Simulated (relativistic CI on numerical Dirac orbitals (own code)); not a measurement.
Es²⁺: what numerical and physical settings do to a radial Dirac CI calculation

Reference input:

```
atom Es  Z=99  charge=2  electrons=97
nucleus A=252  rms_radius_fm=5.8505
hamiltonian dirac-coulomb  breit=on  qed=on  c_scale=1
orbitals kli  potential=per-configuration
slater_scale 1
correlation none
mixing on
grid step=0.0125 r_max=107.9
scf mixing=0.4 start=green max_iterations=150 tolerance=2e-08 node_fill=0.05
configurations
  [Rn] 5f11
  [Rn] 5f10 7s
  [Rn] 5f9 7s2
end
```

Computed lowest total energy -33867.68729 Ha, first excitation 7097.7 cm⁻¹, 40 SCF steps. Runs with settings changed; * marks those that are bad on purpose:

```tsv
Changed	Outcome	Lowest level	ΔE (Ha)	First excitation (cm⁻¹)	SCF steps	Message
Slater scale 1.2	converged	5f¹¹ ⁴I°15/2	-0.0209	4579.5	40	
SCF tolerance 1e-10, end of the grid at 161.85 bohr, node fill of the KLI weights 0	converged	5f¹¹ ⁴I°15/2	0.0223	7110.3	49	
iteration limit 30, grid step 0.008, Slater scale 1.2	converged	5f¹¹ ⁴I°15/2	-0.0211	4579.5	40	
SCF tolerance 1e-10	converged	5f¹¹ ⁴I°15/2	-1.22e-09	7097.7	52	
SCF mixing 2.5 *	converged	5f¹¹ ⁴I°15/2	-2.93e-09	7097.7	72	
charge 4 *	refused				0	configuration [Rn] 5f11 has 97 electrons, the ion has 95
```

With so few configurations and no correlation, terms lie too far apart (by 10 to 50 % near neutrality), their order can be wrong, and levels of other configurations are missing.
